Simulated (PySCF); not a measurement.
Zero-point energy (kcal/mol) of eight compounds of closed-shell metals: PBE-D3(BJ) beside B3LYP-D3(BJ), computed with PySCF for isolated molecules in the bases named; differences from unrounded values. The eight are the first of their class met in an unordered collection, after screening for sound electronic states; none was chosen by its value. Each level has its own optimised geometry.

```json
[
 {"molecule": "Al(Cl)(Me)(vinyl) (C₃H₆AlCl), SMILES C=[CH][Al]([CH3])[Cl]", "basis": "def2-SVP", "B3LYP-D3(BJ)": "49.38", "PBE-D3(BJ)": "___", "difference": "___"},
 {"molecule": "Al(Me)(SH)2 (CH5AlS2), SMILES [Al]([SH])([SH])[CH3]", "basis": "def2-SVP", "B3LYP-D3(BJ)": "34.08", "PBE-D3(BJ)": "33.26", "difference": "-0.82"},
 {"molecule": "Ga(F)(Me)(OMe) (C2H6FGaO), SMILES C[O][Ga]([CH3])[F]", "basis": "def2-SVP", "B3LYP-D3(BJ)": "49.66", "PBE-D3(BJ)": "48.36", "difference": "-1.30"},
 {"molecule": "CH₆AlOP, SMILES [CH3][Al]([OH])[PH2]", "basis": "def2-SVP", "B3LYP-D3(BJ)": "41.43", "PBE-D3(BJ)": "40.41", "difference": "-1.02"},
 {"molecule": "Al(Cl)3(NH3) (AlCl₃H₃N), SMILES N.[Cl][Al]([Cl])[Cl] (of its parts, which are bonded in the computed structure), neutral, multiplicity 1", "basis": "def2-SVP", "B3LYP-D3(BJ)": "27.45", "PBE-D3(BJ)": "26.74", "difference": "-0.72"},
 {"molecule": "Ga(Cl)2(SH) (Cl2GaHS), SMILES [SH][Ga]([Cl])[Cl]", "basis": "def2-SVP", "B3LYP-D3(BJ)": "7.54", "PBE-D3(BJ)": "___", "difference": "___"},
 {"molecule": "Al(H)2(F)(HNMe2) (C2H9AlFN), SMILES CNC.[F][AlH2] (of its parts, which are bonded in the computed structure), neutral, multiplicity 1", "basis": "def2-SVP", "B3LYP-D3(BJ)": "70.47", "PBE-D3(BJ)": "___", "difference": "___"},
 {"molecule": "ZnBr₂, SMILES [Br][Zn][Br]", "basis": "def2-SVP", "B3LYP-D3(BJ)": "1.08", "PBE-D3(BJ)": "1.08", "difference": "0.00"}
]
```

Fill in the missing entries. (An estimate is asked for; the answer gives what the named calculation found.)


- Ga(Cl)2(SH) (Cl2GaHS), SMILES [SH][Ga]([Cl])[Cl], PBE-D3(BJ): 7.37
- Ga(Cl)2(SH) (Cl2GaHS), SMILES [SH][Ga]([Cl])[Cl], difference: -0.18
- Al(Cl)(Me)(vinyl) (C₃H₆AlCl), SMILES C=[CH][Al]([CH3])[Cl], PBE-D3(BJ): 48.13
- Al(Cl)(Me)(vinyl) (C₃H₆AlCl), SMILES C=[CH][Al]([CH3])[Cl], difference: -1.25
- Al(H)2(F)(HNMe2) (C2H9AlFN), SMILES CNC.[F][AlH2] (of its parts, which are bonded in the computed structure), neutral, multiplicity 1, PBE-D3(BJ): 68.51
- Al(H)2(F)(HNMe2) (C2H9AlFN), SMILES CNC.[F][AlH2] (of its parts, which are bonded in the computed structure), neutral, multiplicity 1, difference: -1.96

PBE-D3(BJ) lies below B3LYP-D3(BJ) in 7 and above it in 0 of the eight; the mean signed difference is -0.91 and the largest -1.96 kcal/mol.
